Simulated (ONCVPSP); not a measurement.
## PBEsol ONCV dataset for curium, scalar-relativistic all-electron reference.

Cm, optimised norm-conserving Vanderbilt (ONCV), made with ONCVPSP 4.0.1 (PBEsol, scalar-relativistic). Core [Xe] 4f14 5d10, reference 5f7 6s2 6p6 6d1 7s2. Waves: 6s+7s: rc 1.90 bohr, ncon 4, nbas 7, qcut 4.2 1/bohr, 2 projectors; 6p: rc 2.50 bohr, ncon 4, nbas 9, qcut 3.7 1/bohr, 1 projector; 6d: rc 3.20 bohr, ncon 4, nbas 9, qcut 4.4 1/bohr, 1 projector; 5f: rc 1.20 bohr, ncon 4, nbas 8, qcut 8 1/bohr, 3 projectors, debl 0.8 Ha. Local part: polynomial inside 1.00 bohr (lpopt 5, dvloc0 0 Ha). Core correction: Teter function, fcfact 3.25, rcfact 1.25.

* Cutoffs needed: 185 Ha and 236 Ha (the cutoffs (Ha) at which the residual kinetic energy of the hardest occupied pseudo-wave falls to 1 and 0.1 mHa per electron)
* Ghost test: ghosts flagged at negative energy: s at -306.7 eV, p at -179.1 eV, d at -50.5 eV, f at -1875.2 eV; no localised positive-energy state flagged; a true bound ghost makes a file unfit for plane-wave use
* Configuration tests: 1 of 4 tests not solved or not reliable
* rms error of d²Exc/dni dnj: 4.33 mHa without and 2.16 mHa with the model core

Cost: the ONCVPSP run behind this took 7.9 s on one thread (processor not recorded).
